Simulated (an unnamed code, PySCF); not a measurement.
CH₄ClFOSi, SMILES CO[SiH](F)Cl. Atoms are numbered in the order given.

```xyz
9

Si     0.1077     0.1794     0.4486
F      0.0243     1.7637     0.1249
Cl     1.8911    -0.5427    -0.2483
O     -1.0827    -0.6064    -0.3548
C     -2.4720    -0.3498    -0.2556
H      0.0194     0.0288     1.9136
H     -2.7161     0.6731    -0.5895
H     -2.8377    -0.4795     0.7791
H     -3.0017    -1.0653    -0.9012
```
Charge 0, spin multiplicity 1.

The structure is a stationary point at B3LYP-D3(BJ)/def2-SVP. One conformer was computed; it need not be the lowest.

Two levels are set side by side: PBE-D3(BJ)/def2-SVP (unnamed code) and B3LYP-D3(BJ)/def2-SVP (unnamed code). Each level has its own optimised geometry; the coordinates shown are those of the second. Frequencies come from the Hessian of PySCF at each geometry. Differences are taken from unrounded values.

| quantity | B3LYP-D3(BJ) | PBE-D3(BJ) | PBE-D3(BJ) minus B3LYP-D3(BJ) |
|---|---|---|---|
| mean bond length (Å) | 1.438 | 1.447 | 0.010 |
| bond Si1–F2 (Å) | 1.619 | 1.631 | 0.011 |
| bond Si1–Cl3 (Å) | 2.046 | 2.051 | 0.004 |
| bond Si1–O4 (Å) | 1.637 | 1.652 | 0.015 |
| bond O4–C5 (Å) | 1.416 | 1.421 | 0.005 |
| bond Si1–H6 (Å) | 1.475 | 1.491 | 0.015 |
| bond C5–H7 (Å) | 1.103 | 1.112 | 0.009 |
| bond C5–H8 (Å) | 1.105 | 1.114 | 0.009 |
| bond C5–H9 (Å) | 1.100 | 1.108 | 0.008 |
| highest harmonic wavenumber (cm⁻¹) | 3126 | 3060 | -66 |
| mean harmonic wavenumber (cm⁻¹) | 1171 | 1137 | -34 |
| zero-point energy (kcal/mol) | 35.15 | 34.13 | -1.03 |

GGA bonds tend to be longer and softer than those of functionals with exact exchange. Differences between two approximate levels are no errors against the true value.
